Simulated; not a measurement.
Results of a calculation; reference values are marked as such.
All-electron atom: the mercury ion Hg2+ in [Xe] 4f14 5d9.5 6s0.5 (fractional occupations, a model configuration).

Code: a radial shooting solver on a logarithmic mesh with Libxc functionals. Model: scalar-relativistic Kohn-Sham, PBEsol, spin-unpolarised, spherical densities, finite nucleus; Fermi nuclear charge, rms radius 5.4648 fm.

Energy parts (eV):
part                       energy
total                  -533653.84
kinetic                 598634.86
electron-nucleus      -1327643.08
Hartree                 205266.88
exchange-correlation     -9912.50

Orbitals (lengths in bohr, moments of r in powers of bohr; <r^-3> diverges for s and p1/2):
orbital  occ.  eigenvalue (eV)  <r^-3>
1s          2        -83127.99       -
2s          2        -14751.98       -
2p          6        -12730.34   26770
3s          2        -3516.728       -
3p          6        -2932.317    6151
3d         10        -2315.822   758.9
4s          2        -789.3391       -
4p          6        -597.6270    1492
4d         10        -369.7885   161.5
4f         14        -117.1424   31.73
5s          2        -139.2694       -
5p          6         -87.5864   261.5
5d        9.5         -30.2128   16.58
6s        0.5         -24.0717       -

The highest occupied level is 6s at -24.072 eV. The electron density at the nucleus is 2.497e+06 e/bohr^3 (large components only). The density falls to 0.001 e/bohr^3 at r = 3.56 bohr.

Cost: the calculation behind this took 0.13 s (wall time) on one thread (processor not recorded).
